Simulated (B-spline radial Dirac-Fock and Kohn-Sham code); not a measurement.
Compton profile of Fm⁵²⁺

System: the Fm⁵²⁺ ion, configuration [Kr] 4d10 4f2.

Calculated with an atomic code on a B-spline grid, using the impulse approximation on configuration-average Dirac-Fock orbitals. pz is in atomic units of momentum; subshell profiles are per electron, for a selection of subshells; open shells are spread over both j values by their weights.

```csv
pz,J total,J 3s1/2,J 3p3/2,J 4s1/2,J 4f7/2
0,1.740,0.0509,0.0336,0.0914,0.0351
0.6,1.737,0.0506,0.0336,0.0899,0.0351
0.8,1.734,0.0504,0.0336,0.0887,0.0351
1,1.730,0.0502,0.0336,0.0872,0.0351
1.2,1.726,0.0499,0.0336,0.0853,0.0351
1.4,1.720,0.0496,0.0336,0.0833,0.0351
1.6,1.714,0.0492,0.0336,0.0809,0.0351
1.8,1.707,0.0488,0.0336,0.0783,0.0351
2,1.699,0.0483,0.0336,0.0756,0.0351
2.5,1.675,0.0470,0.0335,0.0680,0.0351
3,1.645,0.0454,0.0335,0.0598,0.0351
4,1.566,0.0415,0.0331,0.0435,0.0350
5,1.465,0.0371,0.0326,0.0297,0.0349
7,1.215,0.0276,0.0302,0.0145,0.0337
10,0.8453,0.0152,0.0240,0.0114,0.0277
15,0.4873,0.00535,0.0116,0.00660,0.0131
20,0.3161,0.00396,0.00417,0.00184,0.00456
30,0.1432,0.00295,0.00153,0.00112,0.000464
40,0.07138,0.00107,0.00137,0.000483,5.56e-05
60,0.02391,0.000138,0.000492,4.74e-05,1.63e-06
100,0.005949,9.79e-05,4.40e-05,3.05e-05,< 1e-6
```

J(0) = 1.740. The 4d5/2 subshell gives the largest part, 16 %.

Mean momentum ⟨p⟩ by subshell (a.u.): 1s1/2 132, 2s1/2 46.8, 2p1/2 60.3, 2p3/2 45.6, 3s1/2 23.0, 3p1/2 27.3, 3p3/2 23.0, 3d3/2 27.5, 3d5/2 26.3, 4s1/2 13.3, 4p1/2 15.0, 4p3/2 13.4, 4d3/2 15.2, 4d5/2 14.7, 4f5/2 16.5, 4f7/2 16.3.
